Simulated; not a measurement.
Trend from Hf2+ to Rn2+: ionisation energy by Delta-SCF between NIST ground configurations, and size. Method: scalar-relativistic Kohn-Sham, PBE, spin-polarised, spherical densities, finite nucleus; open shells are filled with parallel spins first (spin-orbit coupling, left out, can overturn this in heavy ions); Fermi nuclear charge, rms radius of each element as measured or else 0.836 A^(1/3) + 0.57 fm; computed with a radial shooting solver on a logarithmic mesh with Libxc functionals.

species	configuration	IE (eV)	NIST (eV)	kind	-e(HOMO) (eV)	outermost	<r> outermost (bohr)	r at 0.001 e/bohr^3 (bohr)
Hf2+	[Xe] 4f14 5d2	22.321	22.55	theory	17.332 (5d)	5d	2.10	3.70
Ta2+	[Xe] 4f14 5d3	24.415	23	theory	19.180 (5d)	5d	1.97	3.73
W2+	[Xe] 4f14 5d4	26.438	26.0	semi-emp.	20.959 (5d)	5d	1.86	3.71
Re2+	[Xe] 4f14 5d5	28.400	27	theory	22.685 (5d)	5d	1.77	3.67
Os2+	[Xe] 4f14 5d6	26.785	25	theory	21.220 (5d)	5d	1.72	3.65
Ir2+	[Xe] 4f14 5d7	29.053	28	theory	23.221 (5d)	5d	1.63	3.61
Pt2+	[Xe] 4f14 5d8	31.223	29	theory	25.136 (5d)	5d	1.56	3.56
Au2+	[Xe] 4f14 5d9	33.315	30	theory	26.984 (5d)	5d	1.50	3.51
Hg2+	[Xe] 4f14 5d10	35.347	34.49	exp.	28.783 (5d)	5d	1.44	3.45
Tl2+	[Xe] 4f14 5d10 6s1	30.355	29.852	exp.	25.791 (6s)	6s	2.27	3.61
Pb2+	[Hg]	32.147	31.937	exp.	27.429 (6s)	6s	2.18	3.68
Bi2+	[Hg] 6p1	23.560	25.571	exp.	19.594 (6p)	6p	2.62	3.92
Po2+	[Hg] 6p2	26.099	27	semi-emp.	21.862 (6p)	6p	2.47	4.01
At2+	[Hg] 6p3	28.505	26.58	semi-emp.	24.017 (6p)	6p	2.34	4.01
Rn2+	[Hg] 6p4	28.529	29	semi-emp.	24.098 (6p)	6p	2.25	4.01

Reference values: NIST Atomic Spectra Database (exp. = measured, semi-emp. = semi-empirical, theory = theoretical value adopted there). Open shells are spherical and high-spin; term and fine-structure splittings are not resolved. Spin-orbit splitting is averaged out at the scalar-relativistic level.

Run times: 30 timed runs behind this took 0.26 to 0.32 s of wall time each (median 0.28 s), on one thread (processor not recorded).
